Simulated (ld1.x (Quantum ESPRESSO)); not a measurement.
**Configuration tests for Pd (ultrasoft)**

ld1.x (Quantum ESPRESSO) 7.5 input, shortened:

```
&input
   title='Pd', zed=46., rel=0, dft='PBE', iswitch=3,
   config='[Kr] 4d10 5s0'
 /
 &inputp
   pseudotype=3, tm=.true., lloc=-1, rcloc=1.15,
   nlcc=.false.,
   which_augfun='PSQ', rmatch_augfun=0.80
 /
6
4S  1  0   2.00   0.00  1.55  1.65  0.0
5S  2  0   0.00   0.00  1.55  1.65  0.0
4P  2  1   6.00   0.00  1.05  1.30  0.0
4P  2  1   0.00  -2.65  1.05  1.30  0.0
4D  3  2  10.00   0.00  1.50  1.80  0.0
4D  3  2   0.00   4.20  1.50  1.80  0.0
 &test
   configts(1)='4s2 4p6 4d10 5s0'
 /
```

Energies are relative to the spin-unpolarised reference configuration 4s2 4p6 4d10 5s0; without spin polarisation the order of configurations can differ from experiment.

Its overlap operator is not positive definite in a basis up to 400 Ry (lowest eigenvalue d -0.97), so the file is unfit for use: the generalised eigenproblem breaks down once the basis is large enough, and its test numbers describe a broken file.

| valence configuration | charge | ΔE all-electron (eV) | error AE − PS (meV) |
| --- | --- | --- | --- |
| 4s2 4p6 4d9 5s0 | +1 | 9.253 | +68 |
| 4s2 4p6 4d8 5s0 | +2 | 30.363 | +421 |
| 4s2 4p6 4d7 5s0 | +3 | 65.161 | +1200 |
| 4s2 4p6 4d8 5s1 | +1 | 14.792 | +363 |
| 4s2 4p5 4d10 5s0 | +1 | 55.272 | +432 |
| 4s2 4p6 4d9.5 5s0 | +0.5 | 3.283 | +12 |
| 4s2 4p6 4d6 5s0 | +4 | 115.075 | +2300 |

Levels in the configuration 4s2 4p6 4d6 5s0:

| level | all-electron (eV) | pseudo (eV) |
| --- | --- | --- |
| 4s | -136.639 | -133.533 |
| 4p | -106.591 | -103.947 |
| 4d | -57.889 | -56.732 |

The ghost test of this file was not conclusive.

Run time: the run behind this took 1.6 s on one thread (processor not recorded).
